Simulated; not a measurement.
Removal energies from neutral darmstadtium, [Rn] 5f14 6d8 7s2, by Delta-SCF beside the eigenvalue of the level emptied. Method: scalar-relativistic Kohn-Sham, BLYP, spin-polarised, spherical densities, finite nucleus; Fermi nuclear charge, rms radius of each element as measured or else 0.836 A^(1/3) + 0.57 fm; computed with a radial shooting solver on a logarithmic mesh with Libxc functionals. Open shells are filled with parallel spins first.

| removed from | final configuration | Delta-SCF (eV) | -eigenvalue (eV) |
|---|---|---|---|
| 6d | [Rn] 5f14 6d7 7s2 | 10.514 | 5.957 |
| 7s | [Rn] 5f14 6d8 7s1 | 11.718 | 8.012 |
| 6p | [Hg] 5f14 6p5 6d8 7s2 | 59.098 | 53.486 |
| 5f | [Rn] 5f13 6d8 7s2 | 65.096 | 56.886 |

Run times: 5 timed runs behind this took 0.33 to 0.36 s of wall time each (median 0.34 s), on one thread (processor not recorded).
